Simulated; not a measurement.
Ionisation ladder of mendelevium, from Md to Md21+. Each ion is in the ground configuration listed by NIST, and IE = E(next ion) - E(this ion). All-electron calculation, scalar-relativistic Kohn-Sham, PBEsol, spin-polarised, spherical densities, finite nucleus; open shells are filled with parallel spins first (spin-orbit coupling, left out, can overturn this in heavy ions); Fermi nuclear charge, rms radius 5.89 fm (estimated from 0.836 A^(1/3) + 0.57 fm). Program: a radial shooting solver on a logarithmic mesh with Libxc functionals.

species  configuration  E (hartree)  IE, Delta-SCF (eV)  -e(HOMO) (eV)     HOMO  <r> HOMO (bohr)  IE, NIST (eV)       kind  error (eV)
Md       [Rn] 5f13 7s2  -35600.2320               6.555          4.085  7s down             3.80            6.6  semi-emp.      -0.025
Md+      [Rn] 5f13 7s1  -35599.9911              12.907         10.052    7s up             3.42           12.4  semi-emp.      +0.507
Md2+         [Rn] 5f13  -35599.5168              27.544         20.068  5f down             1.08           24.3  semi-emp.      +3.244
Md3+         [Rn] 5f12  -35598.5046              43.448         35.201  5f down             1.04           40.0  semi-emp.      +3.448
Md4+         [Rn] 5f11  -35596.9079              60.691         51.815  5f down             1.00             54     theory      +6.591
Md5+         [Rn] 5f10  -35594.6775              79.074         69.656  5f down            0.973             76     theory      +3.074
Md6+          [Rn] 5f9  -35591.7716              98.463         88.565  5f down            0.947             96     theory      +2.463
Md7+          [Rn] 5f8  -35588.1531              118.76         108.43  5f down            0.925            115     theory        +3.7
Md8+          [Rn] 5f7  -35583.7889              145.46         133.86  6p down             1.35            144     theory        +1.6
Md9+          [Rn] 5f6  -35578.4433              167.85         152.45  6p down             1.32            162     theory        +5.8
Md10+         [Rn] 5f5  -35572.2750              190.98         171.62  6p down             1.29            187     theory        +4.0
Md11+         [Rn] 5f4  -35565.2566              164.71         191.35  6p down             1.26            215     theory       -50.3
Md12+     [Hg] 5f7 6p2  -35559.2037              222.94         205.83    6p up             1.26            240     theory       -17.1
Md13+     [Hg] 5f6 6p2  -35551.0107              234.39         225.77    6p up             1.24            260     theory       -25.6
Md14+     [Hg] 5f6 6p1  -35542.3971              252.06         243.42    6p up             1.22            282     theory       -29.9
Md15+         [Hg] 5f6  -35533.1339              288.93         276.12    5f up            0.834            307     theory       -18.1
Md16+         [Hg] 5f5  -35522.5160              315.03         301.93    5f up            0.820            334     theory       -19.0
Md17+         [Hg] 5f4  -35510.9387              341.74         328.35    5f up            0.807            360     theory       -18.3
Md18+         [Hg] 5f3  -35498.3799              369.03         355.36    5f up            0.794            386     theory       -17.0
Md19+         [Hg] 5f2  -35484.8184              396.87         382.93    5f up            0.782            412     theory       -15.1
Md20+         [Hg] 5f1  -35470.2338              425.23         411.05    5f up            0.770            438     theory       -12.8
Md21+             [Hg]  -35454.6068              468.64         458.14       6s            0.991            462     theory        +6.6

Reference values: NIST Atomic Spectra Database (exp. = measured, semi-emp. = semi-empirical, theory = theoretical value adopted there). Errors are taken from the NIST values before rounding. The ionisation energy per charge of the ion left behind rises most, in proportion, at Md2+ ([Rn] 5f13), from 6.453 to 9.181 eV. Against the entries that are not theoretical the mean signed error is +6.4 % and the largest +13.4 %. Open shells are spherical and high-spin; term and fine-structure splittings are not resolved. Spin-orbit splitting is averaged out at the scalar-relativistic level. Where the value falls from one ion to the next, the NIST configurations are not the lowest of this model.

Timing: 23 timed runs behind this needed 0.29 to 3.6 s of wall time each (median 0.31 s), on one thread (processor not recorded).
